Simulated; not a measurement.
Exchange energies: the exact (Fock) value of the Kohn-Sham orbitals and density-functional approximations, as 100 (|E| - |E exact|)/|E exact|, negative where the magnitude is too small. Species: Zn [Ar] 3d10 4s2; P3+ [Ne] 3s2; Rg [Rn] 5f14 6d10 7s1; Ag+ [Kr] 4d10. Calculated with a radial shooting solver on a logarithmic mesh with Libxc functionals: non-relativistic Kohn-Sham, PBE, spin-polarised, spherical densities, point nucleus. Every spin shell is full or empty, so the densities are truly spherical. Functionals are evaluated on that one density, not self-consistently.

functional	Zn	P3+	Rg	Ag+
exact (hartree)	-69.4351	-21.6239	-586.915	-143.764
LDA	-5.62	-8.25	-3.29	-4.96
PW91	+0.41	-0.07	+0.01	+0.01
WC	-0.68	-1.62	-0.56	-0.87
AM05	-5.09	-7.16	-3.15	-4.60
G96	+0.67	+0.12	+0.45	+0.36
APBE	+0.88	+0.70	+0.15	+0.34
TPSS	+0.35	+0.29	-0.52	-0.24
r2SCAN	+0.26	+0.01	-0.27	-0.08
MVS	+0.25	-0.28	+0.01	+0.09

Time and hardware: 4 timed runs behind this took 0.18 to 0.54 s of wall time each, on one thread (processor not recorded).
